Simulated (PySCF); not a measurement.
Here is a job for PySCF.
```python
from pyscf import gto, scf, cc

mol = gto.Mole()
mol.atom = '''
    N    -0.00000000   -0.00000000   -1.13515218
    C     0.00000000    0.00000000    0.07256387
    O     0.00000000    0.00000000    1.20764186
    H    -0.00000000   -0.00000000   -2.15045284
'''
mol.basis = '6-31g*'
mol.charge = 1
mol.spin = 1
mol.verbose = 4
mol.build()

mf = scf.UHF(mol)
mf.kernel()

mycc = cc.CCSD(mf)
mycc.iterative_damping = 0.8
mycc.kernel()
print('E(CCSD) = %.10f' % mycc.e_tot)
mf.analyze()
```

What does this run give for the coupled-cluster correlation energy (without the perturbative part), total energy?


- coupled-cluster correlation energy (without the perturbative part) = -0.4292 Eh
- total energy = -167.806958 Ha

These values belong to the state on which the SCF converged, which isn't shown to be the lowest.
